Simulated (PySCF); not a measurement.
Compound: C5H6Cl2.
Structure used (GFN2-xTB), in Å, numbered top down from 1:
```xyz
13
C5H6Cl2 angstrom
C      2.3046   -0.7833    0.2276
C      1.0827   -0.3807    0.1049
C     -0.1524    0.0168   -0.0201
C     -1.3135   -0.9235   -0.1604
C     -0.4543    1.4808   -0.0224
Cl    -1.5160    1.9132    1.3505
Cl    -1.2625    1.9658   -1.5412
H      2.9370   -0.9473   -0.6304
H      2.7441   -0.9784    1.1929
H     -1.8353   -0.7286   -1.0960
H     -0.9717   -1.9541   -0.1497
H     -2.0141   -0.7696    0.6588
H      0.4470    2.0894    0.0675
```

Computed with PySCF 2.14.0, density-fitted response routines, TDDFT B3LYP/def2-SVPD, vertical, gas phase, core orbitals frozen in the response.

Kohn–Sham orbitals with the atoms that hold most of them (Löwdin shares over 4%, at most four atoms; ? is withheld):

```tsv
orbital	ε (eV)	atoms
HOMO-3	-8.66	Cl6 36%, Cl7 35%, C5 11%, H13 6%
HOMO-2	-8.48	Cl6 45%, Cl7 45%
HOMO-1	-7.97	?
HOMO	?	?
LUMO	-0.79	Cl6 25%, C1 16%, C2 15%, C5 14%
LUMO+1	-0.76	C2 23%, Cl7 20%, C3 16%, C5 13%
LUMO+2	0.08	C2 20%, C1 18%, Cl7 13%, Cl6 13%
```

(1) Which atoms hold the HOMO, and with what shares?

(2) Which atoms hold the HOMO-1, and with what shares?

(3) What is the HOMO energy, and the HOMO–LUMO gap?

Answers

(1) C3 (bonded to 3 C) 32%; C2 (bonded to 2 C) 29%; C1 (bonded to C and 2 H) 8%; Cl6 (bonded to C) 7%. By element: carbon 69% or more, chlorine 7% or more.

(2) C1 (bonded to C and 2 H) 36%; C2 (bonded to 2 C) 30%; C3 (bonded to 3 C) 6%; Cl7 (bonded to C) 6%. By element: carbon 71% or more, chlorine 6% or more.

(3) ε(HOMO) = -7.50 eV; the gap is 6.71 eV (0.2467 hartree).

Question: The HOMO–LUMO gap is 6.71 eV. Where does the response calculation put the lowest singlet, and from which orbitals?

Answer: S1 is at 5.47 eV (f = 0.0008), 1.24 eV below the gap, made of HOMO→LUMO (83%). Without the coupling terms of the response equations the lowest excitation would equal the gap.

Next come S2 at 5.90 eV (f 0.0006), HOMO-1→LUMO+1 (85%); S3 at 6.33 eV (f 0.109), HOMO→LUMO+1 (55%), HOMO-1→LUMO (24%); S4 at 6.39 eV (f 0.0010), HOMO→LUMO+2 (77%), HOMO-2→LUMO (10%); S5 at 6.56 eV (f 0.165), HOMO-1→LUMO (33%), HOMO-2→LUMO+1 (18%), HOMO-3→LUMO (16%).

Löwdin shares depend on the basis, the more so with diffuse functions.

Time: 31 s; peak memory 0.81 GiB. Hardware: one thread, Arm Neoverse V2 (aarch64), no GPU, shared host with 32 logical CPUs at a one-minute load of 17.

One conformer stands for the species.
